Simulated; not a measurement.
All-electron atom: Mg4+ in [He] 2s2 2p4. All-electron calculation, scalar-relativistic Kohn-Sham, exchange-only r2SCAN, spin-polarised, spherical densities, finite nucleus; open shells are filled with parallel spins first; meta-GGA in the generalised Kohn-Sham scheme; Fermi nuclear charge, rms radius 3.057 fm. Program: a radial shooting solver on a logarithmic mesh with Libxc functionals.

Local quantities along the radius. ELF = 1/(1 + alpha^2) is the electron localisation function; alpha = (tau - tau_W)/tau_unif compares the Pauli kinetic energy density with that of the uniform gas (summed over spins); -r V(r) is the screened charge that the Kohn-Sham potential of spin up presents (atomic units); 4 pi r^2 rho is in e/bohr. tau is taken from the large components.

| r (bohr) | ELF | alpha | -r V(r) | 4 pi r^2 rho |
|---|---|---|---|---|
| 0.006225 | 1.000 | 0.006255 | 11.88 | 0.4729 |
| 0.007604 | 1.000 | 0.006513 | 11.84 | 0.6815 |
| 0.009287 | 1.000 | 0.006856 | 11.80 | 0.9749 |
| 0.01134 | 1.000 | 0.007312 | 11.75 | 1.382 |
| 0.01385 | 1.000 | 0.007923 | 11.68 | 1.939 |
| 0.01692 | 1.000 | 0.008751 | 11.61 | 2.683 |
| 0.02067 | 1.000 | 0.009892 | 11.51 | 3.654 |
| 0.02525 | 1.000 | 0.01150 | 11.39 | 4.879 |
| 0.03083 | 1.000 | 0.01385 | 11.25 | 6.359 |
| 0.03766 | 1.000 | 0.01741 | 11.08 | 8.050 |
| 0.046 | 0.999 | 0.02304 | 10.88 | 9.834 |
| 0.05618 | 0.999 | 0.03250 | 10.65 | 11.51 |
| 0.06862 | 0.998 | 0.04947 | 10.38 | 12.79 |
| 0.08382 | 0.993 | 0.08243 | 10.08 | 13.37 |
| 0.1024 | 0.977 | 0.1520 | 9.762 | 13.01 |
| 0.125 | 0.912 | 0.3104 | 9.400 | 11.70 |
| 0.1527 | 0.684 | 0.6790 | 8.843 | 9.773 |
| 0.1865 | 0.332 | 1.418 | 8.311 | 7.890 |
| 0.2278 | 0.177 | 2.153 | 7.910 | 6.785 |
| 0.2783 | 0.224 | 1.862 | 7.438 | 6.874 |
| 0.3399 | 0.470 | 1.062 | 7.077 | 7.930 |
| 0.4151 | 0.731 | 0.6065 | 6.593 | 9.101 |
| 0.5071 | 0.844 | 0.4301 | 6.096 | 9.385 |
| 0.6193 | 0.874 | 0.3791 | 5.678 | 8.259 |
| 0.7564 | 0.860 | 0.4033 | 5.322 | 6.008 |
| 0.9239 | 0.791 | 0.5146 | 5.035 | 3.504 |
| 1.128 | 0.611 | 0.7987 | 4.672 | 1.578 |
| 1.378 | 0.293 | 1.553 | 4.033 | 0.5240 |
| 1.684 | 0.061 | 3.918 | 3.988 | 0.1213 |
| 2.056 | 0.006 | 13.27 | 4.083 | 0.01831 |

On this mesh the ELF has minima near r = 0.25 bohr, which separate the shells, and maxima near 0.62 (0.87).

The run behind this took 0.12 s on one thread of Arm Neoverse N1. The host was shared, so the time is rough.
